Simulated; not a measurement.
A nudged elastic band was laid between two geometries of CH$_{6}$Sn (8 atoms, charge 0, multiplicity 1).

Level of theory: RKS BLYP-D4/def2-SVP.

```json
{"movable images": "9", "climbing image": "yes", "spring": "5.0 eV/Å²", "optimiser": "quadratic models (default)", "start path": "through a guess of the saddle point", "force threshold": "0.03 eV/Å", "iteration limit": "60", "end points": "relaxed"}
```

First end point:

```xyz
8
Properties=species:S:1:pos:R:3
Sn 0.447 0.019 0.023
C 1.067 -0.022 2.123
H 0.177 -0.138 2.770
H 1.754 -0.873 2.293
H 1.584 0.922 2.379
H 1.835 0.166 -1.010
H -0.607 1.370 -0.261
H -0.398 -1.444 -0.379
```

Last end point:

```xyz
8
Properties=species:S:1:pos:R:3
Sn 0.073 -0.034 -1.009
C 1.519 0.020 1.869
H 0.435 -0.206 1.822
H 2.033 -0.808 2.392
H 1.663 0.975 2.409
H 1.972 0.119 0.857
H -0.912 1.247 -0.195
H -0.926 -1.314 -0.206
```

What changes between the two ends?

Bonds broken: Sn1–C2, Sn1–H6. Bonds formed: C2–H6. CH6Sn becomes CH4 + H2Sn.

What energy profile does the band end with?

The forces met the threshold. The highest image is number 5 of 0 to 10, 1.99 eV above the first end and 1.92 eV above the last; the last end lies 0.06 eV above the first. A vibrational analysis at the climbing image gives one clearly imaginary mode, 895i cm⁻¹: a first-order saddle point. The orbitals stay closed-shell, which can raise the energy where a bond breaks towards radicals; this wasn't checked here.

| image | path coordinate (Å) | energy (eV) | Sn1–C2 (Å) | Sn1–H6 (Å) | C2–H6 (Å) |
| --- | --- | --- | --- | --- | --- |
| 0 | 0.00 | 0.00 | 2.19 | 1.74 | 3.23 |
| 1 | 0.32 | 0.06 | 2.17 | 1.73 | 2.98 |
| 2 | 0.65 | 0.32 | 2.15 | 1.72 | 2.71 |
| 3 | 0.97 | 0.88 | 2.21 | 1.69 | 2.43 |
| 4 | 1.30 | 1.65 | 2.38 | 1.68 | 2.17 |
| 5 | 1.62 | 1.99 | 2.61 | 1.73 | 1.94 |
| 6 | 1.97 | 1.59 | 2.71 | 1.84 | 1.57 |
| 7 | 2.32 | 0.54 | 2.81 | 2.02 | 1.22 |
| 8 | 2.67 | 0.12 | 3.06 | 2.27 | 1.12 |
| 9 | 3.02 | 0.07 | 3.21 | 2.50 | 1.12 |
| 10 | 3.37 | 0.06 | 3.22 | 2.67 | 1.11 |

What is the geometry of the highest image?


```xyz
8
Properties=species:S:1:pos:R:3:forces:R:3
Sn 0.310 0.032 -0.552 0.00 0.00 0.00
C 1.170 -0.004 1.915 0.00 0.00 0.00
H 0.183 -0.118 2.393 0.00 0.00 0.00
H 1.825 -0.875 2.081 0.00 0.00 0.00
H 1.653 0.956 2.158 0.00 0.00 0.00
H 1.902 0.124 0.126 0.00 0.00 0.00
H -0.700 1.355 -0.031 0.00 0.00 0.00
H -0.485 -1.469 -0.152 0.00 0.00 0.00
```

What are the harmonic wavenumbers there?

895i, 111, 293, 392, 420, 599, 666, 711, 764, 1012, 1377, 1383, 1742, 1782, 1842, 2996, 3135, 3136 cm⁻¹.

The band took 18 iterations and about 2.3 core-minutes.

Run time: 2.3 min on 1 thread of Intel(R) Xeon(R) 6975P-C (Granite Rapids) (shared host), peak memory 0.13 GiB.
